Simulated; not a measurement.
The numbers below are computed, except where a source is named.
Problem. Level of theory: scalar-relativistic Kohn-Sham, LB94 model potential, spin-polarised, spherical densities, finite nucleus; open shells are filled with parallel spins first (spin-orbit coupling, left out, can overturn this in heavy ions); Fermi nuclear charge, rms radius of each element as measured or else 0.836 A^(1/3) + 0.57 fm (a radial shooting solver on a logarithmic mesh with Libxc functionals). Response by self-consistent Sternheimer equations with the Hartree and adiabatic LDA kernel, the relativistic mass of each level held fixed and spin-orbit coupling left out. For heavy and open-shell atoms this level of theory can miss by tens of per cent. Estimate the static dipole polarisabilities of Md ([Rn] 5f13 7s2) and Sr ([Kr] 5s2) and the C6 coefficients of the three pairs.

Solution. alpha = 76.09 and 142.4 bohr^3; C6 = 918.1 (Md-Md), 1313 (Md-Sr), 1992 (Sr-Sr) hartree bohr^6.

Run times: of two timed runs behind this, the shorter took 1 s of wall time and the longer 2.5 s, on one thread (processor not recorded).
